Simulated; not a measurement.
Excited configurations of Bk I: one electron is placed in a higher orbital outside [Rn] 5f9 7s1. The ground configuration is [Rn] 5f9 7s2. Calculated with a radial shooting solver on a logarithmic mesh with Libxc functionals: scalar-relativistic Kohn-Sham, BLYP, spin-polarised, spherical densities, finite nucleus; open shells are filled with parallel spins first (spin-orbit coupling, left out, can overturn this in heavy ions); Fermi nuclear charge, rms radius 5.82 fm (estimated from 0.836 A^(1/3) + 0.57 fm). Excitation = E - E(ground); binding = E(ion) - E, where the ion is the core of charge +1; n* = 1/sqrt(2 binding) in atomic units, and the quantum defect is n - n*.

outer orbital  excitation (eV)  binding (eV)     n*  quantum defect  eigenvalue (eV)  <r> (bohr)
6d                       2.472         3.748  1.905           4.095           -1.005       3.882
7p                       2.774         3.447  1.987           5.013           -1.688       5.749
7d                       4.832         1.389  3.130           3.870           -0.652       12.11

The Delta-SCF ionisation energy is 6.221 eV (NIST Atomic Spectra Database: 6.198 eV, measured). Self-interaction in the functional shifts the binding energies and quantum defects, so they are the method's values and not measured ones. Open shells are spherical and high-spin; term and fine-structure splittings are not resolved. Spin-orbit splitting is averaged out at the scalar-relativistic level.

Run times: 5 timed runs behind this took 0.38 to 0.66 s of wall time each (median 0.41 s), on one thread (processor not recorded).
